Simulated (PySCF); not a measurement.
Someone meant to run PySCF with B3LYP/3-21G on C$_{4}$H$_{7}$O$_{2}$, doublet, geometry from GFN2-xTB.

PySCF was given this input:
```python
from pyscf import gto, scf, dft

mol = gto.Mole()
mol.atom = '''
C     2.03808546   -0.02374396    0.44977087
C     1.36904168    0.21242418   -0.83209906
O    -0.00176593   -0.27401931   -0.86901034
C    -0.76179058    0.01957514    0.18237362
C    -2.16946993   -0.48643755   -0.00846824
O    -0.36942001    0.61570237    1.15131265
H     2.45168114    0.78541232    1.01386328
H     1.83135593   -0.34816588   -1.65651272
H     1.35380727    1.27771201   -1.08252519
H    -2.17785247   -1.31986617   -0.70358173
H    -2.77431590    0.32152721   -0.41601349
H    -2.58435942   -0.77685491    0.95222934
'''
mol.basis = '3-21g'
mol.charge = 0
mol.spin = 1
mol.verbose = 4
mol.build()

mf = dft.UKS(mol)
mf.xc = 'b3lyp'
mf.kernel()
mf.analyze()
```

It wrote (shortened):

```
Traceback (most recent call last):
  File "input.py", line 22, in <module>
  File "site-packages/pyscf/gto/mole.py", line 2604, in build
  File "site-packages/pyscf/gto/mole.py", line 2392, in nelec
RuntimeError: Electron number 46 and spin 1 are not consistent
Note mol.spin = 2S = Nalpha - Nbeta, not 2S+1
```

**Question.** Diagnose this run.

**Answer.** The line of atom 8 (H) was lost. The program stops before any SCF cycle: `RuntimeError: Electron number 46 and spin 1 are not consistent`. Mend: put the missing hydrogen line back.
```diff
 mol.atom = '''
-C     2.03808546   -0.02374396    0.44977087
-C     1.36904168    0.21242418   -0.83209906
-O    -0.00176593   -0.27401931   -0.86901034
-C    -0.76179058    0.01957514    0.18237362
-C    -2.16946993   -0.48643755   -0.00846824
-O    -0.36942001    0.61570237    1.15131265
-H     2.45168114    0.78541232    1.01386328
-H     1.83135593   -0.34816588   -1.65651272
-H     1.35380727    1.27771201   -1.08252519
-H    -2.17785247   -1.31986617   -0.70358173
-H    -2.77431590    0.32152721   -0.41601349
-H    -2.58435942   -0.77685491    0.95222934
+    C     2.038085   -0.023744    0.449771
+    C     1.369042    0.212424   -0.832099
+    O    -0.001766   -0.274019   -0.869010
+    C    -0.761791    0.019575    0.182374
+    C    -2.169470   -0.486438   -0.008468
+    O    -0.369420    0.615702    1.151313
+    H     2.451681    0.785412    1.013863
+    H     2.013971   -1.004136    0.884659
+    H     1.831356   -0.348166   -1.656513
+    H     1.353807    1.277712   -1.082525
+    H    -2.177852   -1.319866   -0.703582
+    H    -2.774316    0.321527   -0.416013
+    H    -2.584359   -0.776855    0.952229
 '''
```
The mended run converges to -305.33475 Eh.
